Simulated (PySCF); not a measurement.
**Where the electron goes**

Compound: C5H11ClSi.
Z-matrix (Å and degrees, GFN2-xTB geometry), rows numbered from 1:
```
Si
C   1  1.9122
C   2  1.4857  1  111.05
C   3  1.3240  2  125.05  1   107.55
C   4  1.4986  3  124.38  2  -178.61
C   5  1.5227  4  110.18  3   121.60
Cl  6  1.7856  5  110.71  4  -179.46
H   1  1.4630  2  108.93  3   -59.79
H   1  1.4634  2  108.40  3   179.95
H   1  1.4636  2  109.34  3    60.13
H   2  1.0914  1  108.90  3  -120.77
H   2  1.0906  1  109.66  3   121.80
H   3  1.0830  2  115.42  1   -71.20
H   4  1.0827  3  120.10  2     1.38
H   5  1.0912  4  110.02  3     0.56
H   5  1.0938  4  109.84  3  -118.44
H   6  1.0901  5  111.20  4   -60.81
H   6  1.0902  5  111.35  4    61.92
```

Method: TDDFT PBE0/def2-SVPD, vertical, gas phase, core orbitals frozen in the response (PySCF 2.14.0, density-fitted response routines).

Frontier orbitals with the atoms that hold most of them (Löwdin shares over 4%, at most four atoms; ? is withheld):

```tsv
orbital	ε (eV)	atoms
LUMO+2	0.80	Cl7 22%, Si1 14%, C6 12%, H18 6%
LUMO+1	0.38	Si1 31%, C2 10%, H9 8%, H8 7%
LUMO	-0.19	?
HOMO	?	?
HOMO-1	-8.41	Cl7 77%, C6 14%, H17 4%
HOMO-2	-8.47	Cl7 75%, C6 9%, C5 6%
HOMO-3	-9.60	Si1 20%, C2 16%, H9 14%, C3 10%
```

Give the leading atoms of the HOMO.

C4 (bonded to 2 C and H) 30%; C3 (bonded to 2 C and H) 27%; C2 (bonded to C, Si and 2 H) 12%; Si1 (bonded to C and 3 H) 7%. By element: carbon 69% or more, silicon 7%.

Give the leading atoms of the LUMO.

C3 (bonded to 2 C and H) 24%; C4 (bonded to 2 C and H) 22%; Cl7 (bonded to C) 11%; Si1 (bonded to C and 3 H) 7%. By element: carbon 47% or more, chlorine 11%, silicon 7%.

What is the HOMO energy, and the HOMO–LUMO gap?

ε(HOMO) = -7.14 eV; the gap is 6.95 eV (0.2554 hartree).

How does S1 compare with the orbital gap of 6.95 eV?

S1 is at 6.29 eV (f = 0.413), 0.66 eV below the gap, made of HOMO→LUMO (81%), HOMO→LUMO+1 (14%). Without the coupling terms of the response equations the lowest excitation would equal the gap.

Give energy, strength and leading configuration of S1, S2, S5 and S6, and follow the Löwdin shares of the leading atoms from the occupied to the empty orbital.

- S1 (6.29 eV, f 0.413), HOMO→LUMO (81%): C4 30% → 22%, C3 27% → 24%
- S2 (6.46 eV, f 0.109), HOMO→LUMO+1 (83%): C4 30% → at most 7%, C3 27% → at most 7%, Si1 7% → 31%, C2 12% → 10%
- S5 (7.07 eV, f 0.0007), HOMO-1→LUMO (82%): Cl7 77% → 11%, C6 14% → at most 8%, C3 at most 4% → 24%, C4 at most 4% → 22%
- S6 (7.14 eV, f 0.025), HOMO-2→LUMO (81%): Cl7 75% → 11%, C6 9% → at most 8%, C3 at most 4% → 24%, C4 at most 4% → 22%

One conformer stands for the species.

Time and hardware: the TDDFT PBE0/def2-SVPD run behind this (18 atoms in its input) took 45 s of wall time on one thread of Arm Neoverse V2, with a peak memory of 0.95 GiB. The host was shared with other jobs, which can slow a run.
